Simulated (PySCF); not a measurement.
SiH₂Br₂, SMILES Br[SiH2]Br. Heavy atoms are numbered as in [SiH2:1]([Br:2])[Br:3]. Hydrogens are named by the atom that carries them.

Coordinates come from a r2SCAN-D4/def2-SVP optimisation.

Level of theory: PBE/def2-TZVPD (PySCF).

Mulliken values depend strongly on the basis, most of all with diffuse functions as here. ESP charges are fitted to the potential on shells at 1.4 to 2.0 van der Waals radii. Atomic charges (e), one atom of each kind:

| atom | Mulliken | ESP fit | meta-Löwdin | IAO |
|---|---|---|---|---|
| Si1 (SiH2) | 0.42 | -0.13 | 0.59 | 0.64 |
| Br2 | -0.20 | -0.02 | -0.22 | -0.22 |
| H on Si1 | -0.01 | 0.09 | -0.07 | -0.10 |
